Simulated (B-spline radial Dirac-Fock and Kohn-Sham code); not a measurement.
## X-ray lines that fill the L3 vacancy in Pa⁺

System: protactinium as Pa⁺ in the configuration [Rn] 5f2 7s2.

Model: one-electron (LDA, Dirac) transition rates at Dirac-Fock energies. Program: a radial atomic solver.

```
 line  multipole  energy (eV)  rate (s⁻¹)  share (%)
   Lℓ         E1      11358.3    2.31e+14       4.48
L3-M2         E2      11719.5    2.95e+12     0.0572
L3-M3         E2      12549.9    2.68e+12     0.0519
  Lα2         E1      13120.2    3.97e+14       7.70
  Lα1         E1      13287.3    3.49e+15       67.7
  Lβ6         E1      15338.7    5.92e+13       1.15
 Lβ15         E1      15978.9    7.86e+13       1.52
  Lβ2         E1      16018.9    7.19e+14       13.9
L3-N7         E2      16372.9    5.46e+12      0.106
  Lβ7         E1      16417.8    1.50e+13      0.291
L3-O4         E1      16630.0    1.48e+13      0.286
  Lβ5         E1      16637.5    1.35e+14       2.62
L3-P1         E1      16682.6    3.13e+12     0.0607
```

The listed lines hold 99.9 % of the radiative rate. The radiative width is 3.40 eV in the length form and 3.45 eV in the velocity form; the two differ because the transition energies are not eigenvalue differences of the potential that gave the orbitals.

Values without a named source are computed, but for edge energies of neutral atoms, which are taken from tables.
